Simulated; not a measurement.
Results of a calculation; reference values are marked as such.
Species: In2+. Configuration: [Kr] 4d10 5s1. Level of theory: non-relativistic Kohn-Sham, LDA (Slater exchange, Perdew-Wang correlation), spin-polarised, spherical densities, point nucleus; open shells are filled with parallel spins first (spin-orbit coupling, left out, can overturn this in heavy ions); relativity is left out, which matters for an element this heavy (a radial shooting solver on a logarithmic mesh with Libxc functionals).

Radial electron density D(r) = 4 pi r^2 rho(r):

r (bohr),D(r) (e/bohr),spin D(r)
0.002754,6.004,0.00121
0.00318,7.681,0.00154
0.003673,9.762,0.00195
0.004208,12.16,0.00243
0.00486,15.22,0.00302
0.005613,18.86,0.00372
0.00643,22.86,0.00447
0.007426,27.66,0.00535
0.008577,32.99,0.00629
0.009905,38.69,0.00721
0.01135,44.17,0.00799
0.01311,49.77,0.00862
0.01514,54.71,0.00889
0.01748,58.53,0.00865
0.02003,60.73,0.00785
0.02313,61.33,0.00635
0.02671,60.22,0.00428
0.03085,57.87,0.00199
0.03534,55.37,0.000177
0.04081,53.63,-0.000596
0.04714,54.06,0.000652
0.054,57.16,0.00415
0.06237,63.11,0.0100
0.07203,70.40,0.0165
0.08318,76.58,0.0209
0.0953,79.04,0.0203
0.1101,76.66,0.0130
0.1271,69.85,0.000840
0.1468,61.68,-0.0100
0.1682,56.38,-0.0115
0.1942,55.88,0.000678
0.2243,59.90,0.0228
0.257,64.02,0.0403
0.2968,63.70,0.0412
0.3428,55.94,0.0224
0.3958,42.70,0.00200
0.4535,30.03,0.00476
0.5238,21.32,0.0392
0.6049,18.97,0.0814
0.6986,20.53,0.0890
0.8003,21.99,0.0467
0.9243,21.01,-0.0188
1.067,17.37,-0.0377
1.233,12.58,0.0426
1.412,8.400,0.204
1.631,5.085,0.404
1.884,2.950,0.550
2.158,1.737,0.583
2.492,0.9769,0.506
2.879,0.5250,0.359
3.324,0.2562,0.208
3.809,0.1134,0.101
4.399,0.03937,0.0370
5.08,0.01071,0.0104
5.867,0.002187,0.00215
6.721,0.0003601,0.000358

D(r) has 4 maxima, at r = 0.0226, 0.0961, 0.274, 0.820 bohr, and minima at 0.0428, 0.182, 0.600 bohr, inside which lie 2.01, 11.27, 29.01 electrons.

The run behind this took 0.23 s (wall time) on one thread (processor not recorded).
